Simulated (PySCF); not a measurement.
A PySCF script (with the pyscf-properties extension) for the NMR shieldings of `C#CB[AsH]CC`, C4H8AsB, on a GFN2-xTB geometry:

```python
import basis_set_exchange as bse
import numpy as np
from pyscf import gto, dft
from pyscf.prop import nmr

atoms = """
C     3.426684    0.582889   -0.671194
C     2.470309   -0.031809   -0.261644
B     1.271582   -0.759136    0.254407
As    0.318869   -0.136453    1.901742
C    -1.556162   -0.384667    1.252933
C    -1.837147    0.247281   -0.101969
H     4.262932    1.112472   -1.028183
H     0.954221   -1.766636   -0.263592
H     0.392670    1.334651    1.578095
H    -2.239640    0.030484    2.000129
H    -1.742318   -1.462259    1.212867
H    -1.210897   -0.196209   -0.876275
H    -1.630455    1.317613   -0.073538
H    -2.881326    0.111305   -0.385895
"""
names = dict.fromkeys(["C", "B", "As", "H"], "pcSseg-1")
basis = {el: gto.basis.parse(bse.get_basis(n, elements=[el], fmt="nwchem")) for el, n in names.items()}
mol = gto.M(atom=atoms, basis=basis, charge=0, verbose=0)
mf = dft.RKS(mol, xc="PBE0")
mf.grids.level = 2
mf.grids.alignment = dft.numint.BLKSIZE   # the property module wants whole blocks of grid points
mf.conv_tol = 1e-9
mf.kernel()

calc = nmr.RKS(mf)   # GIAO
C = mf.mo_coeff
Co = C[:, mf.mo_occ > 0]
resp = mf.gen_response(singlet=True, hermi=2)
def vind(x):   # induced exchange potential for any number of trial vectors
    d = np.einsum("pi,xij,qj->xpq", C, 2 * x.reshape(-1, C.shape[1], Co.shape[1]), Co, optimize=True)
    return np.einsum("xpq,pi,qj->xij", resp(d - d.transpose(0, 2, 1)), C, Co, optimize=True).ravel()
mo1, _ = nmr.rhf.solve_mo1(calc, with_cphf=vind)
sigma = calc.kernel(mo1)
for i, s in enumerate(sigma):   # ppm
    w = np.linalg.eigvalsh((s + s.T) / 2)
    print("%2d %-2s iso %8.1f  s11 %8.1f  s22 %8.1f  s33 %8.1f" % (i, mol.atom_pure_symbol(i), w.mean(), *w))
```

**Question.** Give the expected output.

**Answer.** 
```
 0 C  iso     29.3  s11      3.2  s22     27.0  s33     57.7
 1 C  iso     88.1  s11    -22.5  s22    -15.3  s33    302.2
 2 B  iso     10.3  s11   -116.7  s22     15.1  s33    132.5
 3 As iso   1414.8  s11   1152.4  s22   1452.8  s33   1639.3
 4 C  iso    162.2  s11    151.1  s22    158.2  s33    177.3
 5 C  iso    159.4  s11    137.4  s22    154.3  s33    186.5
 6 H  iso     25.2  s11     23.9  s22     24.7  s33     26.9
 7 H  iso     22.8  s11     14.1  s22     25.6  s33     28.7
 8 H  iso     27.7  s11     21.7  s22     25.2  s33     36.2
 9 H  iso     30.0  s11     24.4  s22     28.3  s33     37.3
10 H  iso     29.4  s11     24.7  s22     28.0  s33     35.5
11 H  iso     30.7  s11     26.5  s22     30.2  s33     35.4
12 H  iso     30.4  s11     26.3  s22     29.5  s33     35.4
13 H  iso     30.1  s11     24.8  s22     26.9  s33     38.7
```

These numbers come from an equivalent density-fitted implementation of the same equations, which agrees with the script to about 0.01 ppm for H and up to a few tenths of a ppm for heavy atoms, so last digits may differ.

Relativistic effects, spin–orbit coupling among them, are left out; they matter for As and for the light atoms bonded to it.

Size and cost of the density-fitted run: 166 basis functions, 37 s wall time on 1 thread of an Arm Neoverse N1, shared host; peak memory 0.82 GiB.
